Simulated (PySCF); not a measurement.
**How methods differ on the ionisation energy of At²⁺**

At²⁺ [Xe] 4f14 5d10 6s2 6p3 (4S) → At³⁺ [Xe] 4f14 5d10 6s2 6p2 (3P), as a difference of total energies. Computed with PySCF 2.14 in ANO-RCC-VTZP (8s7p5d3f2g, 93 functions), with scalar relativity by spin-free X2C-1e. Correlated levels: valence: [Xe] 4f14 5d10 frozen. The calculations carry no spin-orbit coupling.

| method | ionisation energy (eV) |
| --- | --- |
| UHF | 28.266 |
| MP2 (valence) | 28.647 |
| SCS-MP2 (valence) | 28.539 |
| CCSD (valence) | 28.658 |
| CCSD(T) (valence) | 28.677 |

**Question.** How much does correlation contribute at CCSD(T) (valence)?

**Answer.** 28.677 − (28.266) = 0.411 eV, measured against UHF.

Spin-orbit coupling is strong in these open shells (close to jj coupling). The scalar numbers leave it out and a first-order estimate fails, so it can dominate the gap to the real levels.

Errors of the correlated levels include the incompleteness of this basis and the frozen core.

For comparison: 26.58 ± 0.05 eV (semi-empirical (NIST evaluation); NIST Atomic Spectra Database, ionization energies).
